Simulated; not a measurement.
H3AlClSi, SMILES `[SiH3][Al-][Cl]` (charge -1, multiplicity 3).

Cartesian coordinates (Å):
```xyz
6

Si    -0.7203    -0.0467     0.0310
Al     1.5677    -0.6245     0.6373
Cl     3.1965     0.4762    -0.4002
H     -1.6592    -0.8968     0.8430
H     -1.2076     1.3624     0.2815
H     -1.1772    -0.2707    -1.3927
```
Charge -1, spin multiplicity 3.

Problem. Give the CASSCF energy and the corrected energy for frozen-core SC-NEVPT2@CASSCF(2e,2o)/aug-cc-pVTZ // PBE0-D3(BJ)/def2-TZVPD.

Solution. 
```
Quantity                   Result
-------------------  ------------
CASSCF energy        -992.1973 Ha
corrected energy     -992.5852 Ha
```
